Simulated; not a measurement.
All-electron atom: Fr II in [Xe] 4f14 5d10 6s1.5 6p6 5f0.5 (fractional occupations, a model configuration). Calculated with a radial shooting solver on a logarithmic mesh with Libxc functionals: scalar-relativistic Kohn-Sham, PBEsol, spin-polarised, spherical densities, finite nucleus; open shells are filled with parallel spins first (spin-orbit coupling, left out, can overturn this in heavy ions); Fermi nuclear charge, rms radius 5.6951 fm.

Unscreened Slater integrals over Kohn-Sham orbitals (eV). They are taken over the spin-up orbitals.

integral,value
"F0(5f,5f)",3.0348
"F2(5f,5f)",1.3177
"F4(5f,5f)",0.82405
"F6(5f,5f)",0.59520
"F0(5f,6p)",4.4332
"F2(5f,6p)",1.1240
"G2(5f,6p)",0.75009
"G4(5f,6p)",0.49844
"F0(5f,6s)",4.5669
"G3(5f,6s)",0.53128
"F0(5f,5d)",4.7610
"F2(5f,5d)",0.67848
"F4(5f,5d)",0.32876
"G1(5f,5d)",0.54532
"G3(5f,5d)",0.32558
"G5(5f,5d)",0.22808
"F0(6p,6p)",11.255
"F2(6p,6p)",6.1410
"F0(6p,6s)",12.363
"G1(6p,6s)",7.6822
"F0(6p,5d)",13.804
"F2(6p,5d)",4.4744
"G1(6p,5d)",1.4610
"G3(6p,5d)",1.3337
"F0(6s,6s)",14.048
"F0(6s,5d)",16.587
"G2(6s,5d)",3.0813
"F0(5d,5d)",23.713
"F2(5d,5d)",12.540
"F4(5d,5d)",8.4814

Derived for the open shells (J is the average intra-shell exchange parameter used in DFT+U). 5f: F4/F2 = 0.625, F6/F2 = 0.452, J = (286 F2 + 195 F4 + 250 F6)/6435 = 0.1067 eV.

Time and hardware: the calculation behind this took 0.35 s on one thread of Arm Neoverse V2. The host was shared with other jobs, which can slow a run.
